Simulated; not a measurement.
Th26+, 64 electrons, occupied as [Kr] 4d10 4f13.75 5s2 5p2 5f0.25 (fractional occupations, a model configuration). All-electron calculation, Dirac Kohn-Sham, BLYP, spin-unpolarised, spherical densities, point nucleus; open shells fill j = l - 1/2 first. Program: a radial shooting solver on a logarithmic mesh with Libxc functionals.

Normalised radial functions P(r) = r R(r) (large component), r in bohr:

r           4f5/2    5f7/2
0.0006368  0.0000   0.0000
0.0009499  0.0000   0.0000
0.001429   0.0000   0.0000
0.002131   0.0000   0.0000
0.003205   0.0000   0.0000
0.004781   0.0000   0.0000
0.007132   0.0001   0.0000
0.01073    0.0005   0.0002
0.016      0.0020   0.0010
0.02406    0.0082   0.0042
0.0359     0.0299   0.0160
0.05398    0.1022   0.0563
0.08053    0.2966   0.1658
0.1201     0.7105   0.3952
0.1807     1.3265   0.7012
0.2695     1.7440   0.7508
0.4053     1.4923   0.1190
0.6046     0.7448  -0.9208
0.9093     0.1659  -1.2162
1.356      0.0116  -0.5014
2.024      0.0001  -0.0498

4f5/2: eigenvalue -972.00 eV, 0 radial nodes, <r> = 0.355 bohr, 90 % of the charge inside 0.547 bohr. 5f7/2 (empty): eigenvalue -513.93 eV, 1 radial node at r = 0.425 bohr, <r> = 0.834 bohr, 90 % of the charge inside 1.20 bohr.

Run time: the run behind this took 0.15 s of wall time on one thread (processor not recorded).
